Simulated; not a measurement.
Computed with an electronic-structure code on PBE0-D4/def2-TZVP structures; ΔE is electronic, products minus reactants. CCSD(T)/CBS adds triple-zeta CCSD(T) − MP2 to the extrapolated MP2 energy (def2 sets, frozen cores). Functionals use def2-TZVPP. B3LYP here is the variant with VWN-RPA as its local correlation; programs differ in this. One conformer a species, not always the lowest.

Consider the redistribution: `CC[SiH2][SiH2]F` + `C[SiH2][Al]([F])[F]` → `C[SiH2][SiH2][SiH2]F` + `C[CH2][Al]([F])[F]`.

`CC[SiH2][SiH2]F`:

Cartesian coordinates in Å:
```
C -0.413 -2.056 -1.005
C 0.102 -0.626 -0.866
Si -0.246 0.135 0.819
Si 0.545 2.335 0.972
F -0.122 3.230 -0.190
H -1.495 -2.105 -0.858
H -0.196 -2.464 -1.995
H 0.047 -2.719 -0.267
H 1.183 -0.589 -1.040
H -0.349 0.020 -1.627
H 0.427 -0.651 1.895
H -1.710 0.119 1.101
H 2.020 2.403 0.785
H 0.207 2.969 2.275
```

`C[SiH2][Al]([F])[F]`:

Z-matrix (Å, degrees):
```
C
Si 1 1.877
H 1 1.092 2 110.9
H 1 1.092 2 110.9 3 119.9
H 1 1.092 2 110.4 3 -120.1
Al 2 2.436 1 112.5 3 -59.7
H 2 1.491 1 110.6 3 61.1
H 2 1.491 1 110.6 3 179.3
F 6 1.645 2 122.3 1 -178.1
F 6 1.647 2 121.3 1 2.0
```

`C[SiH2][SiH2][SiH2]F`:

```xyz
14

C    -1.492   -1.372   -0.772
Si   -0.436   -1.274    0.774
Si    1.444    0.069    0.389
Si    0.730    2.232   -0.151
F    -0.451    2.121   -1.243
H    -2.389   -1.968   -0.589
H    -0.936   -1.835   -1.590
H    -1.797   -0.374   -1.092
H    -0.001   -2.631    1.207
H    -1.205   -0.666    1.897
H     2.264   -0.476   -0.731
H     2.311    0.168    1.599
H     0.166    2.921    1.041
H     1.795    3.085   -0.739
```

`C[CH2][Al]([F])[F]`:

Z-matrix (Å, degrees):
```
C
C 1 1.529
H 1 1.092 2 111.8
H 1 1.093 2 111.4 3 -120.2
H 1 1.092 2 111.8 3 119.6
Al 2 1.937 1 116.0 3 -60.1
H 2 1.097 1 110.7 3 62.4
H 2 1.097 1 110.6 3 177.7
F 6 1.645 2 121.6 1 178.5
F 6 1.645 2 122.2 1 -1.6
```

```
             level  ΔE (kcal/mol)  difference from CCSD(T)/CBS
           PBE0-D4           -1.5                         -0.3
           ωB97X-V           -1.0                          0.2
               PBE           -1.0                          0.2
              PBE0           -1.0                          0.2
             B3LYP           -0.7                          0.5
     HF/def2-TZVPP            0.4                          1.6
SCS-MP2/def2-TZVPP           -0.9                          0.3
   CCSD/def2-TZVPP           -0.9                          0.3
SCS-MP2/def2-QZVPP           -0.9                          0.3
    CCSD/CBS(def2)           -1.0                          0.2
       CCSD(T)/CBS           -1.2                            0
```

Largest T1 diagnostic among the species: 0.013.

In def2-TZVPP, CCSD(T) changes the Hartree–Fock value by −1.5 kcal/mol (the triples alone add −0.2 kcal/mol) and MP2 changes it by −1.9 kcal/mol. The D4 term adds −0.9 kcal/mol with B3LYP and −0.5 kcal/mol with PBE0; it sums over pairs of atoms, weighted by their polarisabilities, and B3LYP, whose exchange is more repulsive, gets the larger term.

CCSD(T)/CBS has its own doubt, a few kJ/mol and more with outer-core shells, so smaller differences from it don't rank the levels.

Wall-clock times of runs on species here (10 to 14 atoms): PBE0-D4/def2-TZVPP single point (4 runs), 1.9 to 4.4 s each on 2 to 4 threads, plus one NVIDIA H100 GPU for one of the runs; wB97X-V/def2-TZVPP single point (4 runs), 3.8 to 12 s each on 2 to 4 threads, plus one NVIDIA H100 GPU for one of the runs; MP2/def2-QZVPP single point (4 runs), 7.5 to 33 s each on 2 to 4 threads, plus one NVIDIA H100 GPU for one of the runs; PBE0-D4/def2-TZVP relaxation (4 runs), 14 to 45 s each on 2 to 4 threads, plus one NVIDIA H100 GPU for one of the runs; PBE0-D4/def2-TZVP vibrational analysis, 89 s on 4 threads; CCSD(T)/def2-TZVPP single point (4 runs), 7 s to 15 min each on 2 to 4 threads, plus one NVIDIA H100 GPU for one of the runs. They ran on various AMD EPYC and Arm Neoverse processors. The hosts and some GPUs were shared, so the times are rough. The program was a development build.
